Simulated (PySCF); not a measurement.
Unrelated species, one level of theory. Method: TDDFT CAM-B3LYP/def2-SVPD, vertical, gas phase, core orbitals frozen in the response in PySCF 2.14.0, density-fitted response routines. Geometries: PBE0-D3(BJ)/def2-SVP; one conformer of each isolated species. Triplets are in the Tamm–Dancoff approximation. Atoms past krypton carry core potentials; spin–orbit coupling is left out.

Question: Rank by computed lowest singlet excitation energy, lowest first.
A. `Cl[Te](Cl)(Cl)Cl` (TeCl4)
B. `C=CC1=C(CC#N)C1` (C7H7N)
C. `FC(Br)(Br)Br` (CBr3F)
D. `N#CC#CC#N` (C4N2)
E. `CB(C)C` (C3H9B)
F. `C=C/C=C\C=C/C#N` (C7H7N)
G. `F[CH2][GeH2][F]` (CH4F2Ge)
H. `CBCC` (C3H9B)

Answer: A (3.70 eV), D (4.29 eV), F (4.43 eV), C (4.81 eV), B (5.25 eV), H (6.08 eV), E (6.59 eV), G (7.06 eV).

```
          SMILES  S1 (eV)  f (S1)  HOMO (eV)  α (au)  LUMO (eV)                               S1 mainly
Cl[Te](Cl)(Cl)Cl     3.70   0.007      -9.84   106.9      -3.01                               H→L (99%)
       N#CC#CC#N     4.29   0.000     -10.75    61.9      -2.22                      H-1/H→L/L+1 (≥95%)
 C=C/C=C\C=C/C#N     4.43   0.989      -7.99   110.3      -1.43                               H→L (98%)
    FC(Br)(Br)Br     4.81   0.000      -9.67    78.2      -1.22                               H→L (93%)
 C=CC1=C(CC#N)C1     5.25   0.497      -8.03    89.8      -0.23                               H→L (96%)
            CBCC     6.08   0.002      -9.86    53.1       0.52                               H→L (90%)
          CB(C)C     6.59   0.001      -9.97    53.3       0.91  H→L+1 (90%) in one of a degenerate set
 F[CH2][GeH2][F]     7.06   0.006     -10.32    43.8       0.45                               H→L (95%)
```

H and L stand for HOMO and LUMO. A slash joins orbitals within 0.01 eV of each other, whose weights are summed (≥ marks a lower bound).

Cost: 8 timed runs behind this (TDDFT CAM-B3LYP/def2-SVPD; inputs of 5 to 15 atoms) took 20 s to 3.1 min of wall time each (median 66 s), on one thread of Arm Neoverse N1 or Arm Neoverse V1 (where recorded). Some hosts were shared with other jobs.
